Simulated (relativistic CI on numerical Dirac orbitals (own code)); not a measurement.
# Sensitivity of the levels of Ts²⁶⁺ to α and to the nuclear radius

These numbers are calculated, not measured: Dirac-Coulomb-Breit CI, orbitals from a KLI potential per configuration, derivatives by finite differences, unscaled Slater integrals, QED left out (own radial code, finite nucleus).

CI space (outside the closed core [Xe] 4f14 5d10 6p6): 5f5.6s2, 5f4.6s2.7s, 5f3.6s2.7s2, 5f4.6s.7s2, 5f5.7s2. Levels of other configurations are missing.

With x = (α/α₀)² − 1 an excitation energy changes as ω = ω₀ + qx; K = 2q/ω₀ is the relative enhancement. Terms are leading LS components, so labels can repeat. The field-shift factor is F = δν/δ⟨r²⟩ for the transition from the lowest level.

Lowest level 5f5.6s2 4G°_5/2.

```csv
Level,ω₀ (cm⁻¹),q (cm⁻¹),K,F (GHz/fm²)
5f5.6s2 6H°_7/2,69162.7,76120,2.2,63.9
5f5.6s2 6H°_5/2,75098.5,74400,1.98,64.3
5f5.6s2 4F°_3/2,78725.1,74300,1.89,65.1
5f5.6s2 6F°_1/2,86769.0,77200,1.78,68.9
5f5.6s2 2L°_15/2,93416.6,71500,1.53,67.2
5f5.6s2 6H°_9/2,94153.0,80390,1.71,72.7
5f5.6s2 4I°_11/2,100937.7,76800,1.52,72.2
5f5.6s2 4L°_13/2,104438.2,76500,1.47,73
5f5.6s2 6F°_7/2,108379.3,86200,1.59,79.8
5f5.6s2 2G°_9/2,120085.5,84360,1.4,81.5
5f5.6s2 4P°_5/2,128127.0,80400,1.26,81
5f5.6s2 4G°_11/2,133763.0,84340,1.26,84.9
5f5.6s2 4P°_3/2,138851.9,75190,1.08,80.5
5f5.6s2 6H°_9/2,155723.3,141900,1.82,126
5f5.6s2 6F°_5/2,158606.8,148100,1.87,130
5f5.6s2 4F°_3/2,164113.3,149100,1.82,132
5f5.6s2 4M°_15/2,164804.0,148900,1.81,132
5f5.6s2 6H°_11/2,165215.4,150400,1.82,133
5f5.6s2 2G°_7/2,166882.4,136600,1.64,125
5f5.6s2 2P°_1/2,166922.6,143700,1.72,130
5f5.6s2 4L°_13/2,169121.4,151500,1.79,135
5f5.6s2 4M°_17/2,173499.4,146300,1.69,133
5f5.6s2 4G°_7/2,177704.4,130000,1.46,124
```

At this charge energies of transitions that change n are usually good to better than 1 %, and those within a shell (Δn = 0) to a few per cent. Terms inside the open d or f shell come out 10 to 20 % too wide with unscaled integrals.
